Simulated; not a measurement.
`NCS[SiH3]` + `C[SiH2][AlH][OH]` → `C[SiH2][AlH][O][SiH3]` + `NCS`  (ligand exchange at the Si–S bond)

Program: an electronic-structure code. Geometries: PBE0-D4/def2-TZVP. ΔE: electronic, gas phase. CCSD(T)/CBS is the MP2 limit (def2-TZVPP, def2-QZVPP) plus CCSD(T) − MP2 in def2-TZVPP, frozen cores. Functionals use def2-TZVPP. Each species was taken in one conformer, which may not be the lowest.

Q: Is it downhill or uphill in electronic energy at CCSD(T)/CBS, and by how much? (Best estimate.)

A: Computed: Downhill: ΔE = -12.7 kcal/mol.

Q: What do these levels give: PBE-D4, r2SCAN-D4, PBE0-D4, B2PLYP, PBE, r2SCAN, SCS-MP2/def2-TZVPP, CCSD/def2-TZVPP, HF/def2-QZVPP, SCS-MP2/def2-QZVPP, MP2/CBS(def2), CCSD/CBS(def2)? (Best estimate.)

A: the program gave: PBE-D4 -8.8, r2SCAN-D4 -11.6, PBE0-D4 -10.4, B2PLYP -13.5, PBE -8.8, r2SCAN -11.5, SCS-MP2/def2-TZVPP -14.2, CCSD/def2-TZVPP -14.4, HF/def2-QZVPP -18.8, SCS-MP2/def2-QZVPP -13.9, MP2/CBS(def2) -11.9, CCSD/CBS(def2) -13.6 kcal/mol.

Largest T1 diagnostic among the species: 0.012.

In def2-TZVPP, CCSD(T) changes the Hartree–Fock value by +4.8 kcal/mol (the triples alone add +1.0 kcal/mol) and MP2 changes it by +5.6 kcal/mol. From PBE to PBE0 (25 % exact exchange), in def2-TZVPP and without D4, ΔE moves by −1.5 kcal/mol.

Wall-clock times of runs on species here (8 to 14 atoms): PBE-D4/def2-TZVPP single point (4 runs), 1.6 to 2.8 s each; CCSD(T)/def2-TZVPP single point (4 runs), 24 s to 7.1 min each. They ran on 2 to 4 threads of various Arm Neoverse and Intel Xeon processors. The hosts were shared, so the times are rough. The program was a development build.
